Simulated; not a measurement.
Pt+, configuration [Kr] 4d10 4f14 5s2 5p5 5d9 6d1 (not the ground configuration). Calculated with a radial shooting solver on a logarithmic mesh with Libxc functionals: scalar-relativistic Kohn-Sham, r2SCAN, spin-polarised, spherical densities, finite nucleus; open shells are filled with parallel spins first (spin-orbit coupling, left out, can overturn this in heavy ions); meta-GGA in the generalised Kohn-Sham scheme; Fermi nuclear charge, rms radius 5.427 fm.

X-ray form factor f0, the Fourier transform of the density (f0(0) = 77):

sin(theta)/lambda (1/angstrom),f0 (electrons)
0.05,75.680
0.1,73.036
0.15,69.851
0.2,66.178
0.25,62.325
0.3,58.570
0.4,51.839
0.5,46.248
0.6,41.563
0.8,33.946
1,27.909
1.25,22.284
1.5,18.564
2,14.529

Time and hardware: the calculation behind this took 0.35 s on one thread (processor not recorded).
